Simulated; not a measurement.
Reactions of CH$_{9}$BSSi$_{2}$ (`B[SiH2]CS[SiH3]`).

Gas-phase electronic energies from the program, PBE0-D4/def2-TZVP geometries. CCSD(T)/CBS is the MP2 limit (def2-TZVPP, def2-QZVPP) plus CCSD(T) − MP2 in def2-TZVPP, frozen cores. Double bonds are as drawn, so ΔE can hold a change between cis and trans. DFT in def2-TZVPP. Elements past krypton have def2 core potentials. For Br, Ge, In outer-core shells are correlated without core-valence functions, which leaves a few kJ/mol of doubt a bond. Scalar relativity is left out up to krypton. One conformer a species, not always the lowest. Close contacts that the SMILES don't draw, and that count in the energies: S···Al 2.52 Å in `[AlH2][SiH2]CS[SiH3]`.

| reaction | r2SCAN-D4 (kJ/mol) | PBE-D4 (kJ/mol) | HF/CBS(def2) (kJ/mol) | CCSD(T)/CBS(def2) (kJ/mol) |
| --- | --- | --- | --- | --- |
| `B[SiH2]CS[SiH3]` + `[AlH2][SiH2]Cl` → `B[SiH2]Cl` + `[AlH2][SiH2]CS[SiH3]` | -53 | -53 | -23 | -47 |
| `B[SiH2]CS[SiH3]` + `[OH][In]([F])[F]` → `[F][In]([F])[O][SiH3]` + `B[SiH2]CS` | -36 | -21 | -74 | -43 |
| `B[SiH2]CS[SiH3]` + `C[SiH](N)Cl` → `B[SiH](C)Cl` + `N[SiH2]CS[SiH3]` | 13 | 14 | 11 | 13 |
| `B[SiH2]CS[SiH3]` + `C[O][GeH3]` → `B[SiH2]OC` + `[SiH3]S[CH2][GeH3]` | -55 | -50 | -64 | -60 |
| `B[SiH2]CS[SiH3]` → `BS[SiH2][SiH2]C` | -193 | -193 | -169 | -183 |
| `B[SiH2]CS[SiH3]` + `[SiH3][CH2][GeH2][Cl]` → `[SiH3]SC[SiH2]Cl` + `[BH2][GeH2][CH2][SiH3]` | -28 | -26 | -19 | -33 |
| `B[SiH2]CS[SiH3]` + `C[SiH2]N` → `B[SiH2][SiH](C)N` + `CS[SiH3]` | -28 | -35 | -2 | -14 |
| `B[SiH2]CS[SiH3]` + HBr → `B[SiH2]Br` + `CS[SiH3]` | -105 | -98 | -123 | -103 |
| `B[SiH2]CS[SiH3]` + `C/N=C\N` → `C/N=C/N[SiH3]` + `B[SiH2]CS` | -4 | 1 | -24 | -9 |

Largest T1 diagnostic: 0.018, for `[OH][In]([F])[F]`.

Wall times of runs on species here (2 to 15 atoms): PBE-D4/def2-TZVPP single point (24 runs), 0.55 to 5 s each on 2 to 4 threads, plus one NVIDIA H100 GPU for one of the runs; CCSD(T)/def2-TZVPP single point (24 runs), 0.89 s to 20 min each on 2 to 4 threads, plus one NVIDIA H100 GPU for 2 of the runs. They ran on various AMD EPYC, Arm Neoverse and Intel Xeon processors (where recorded). Some hosts and some GPUs were shared with other jobs. The program was a development build.
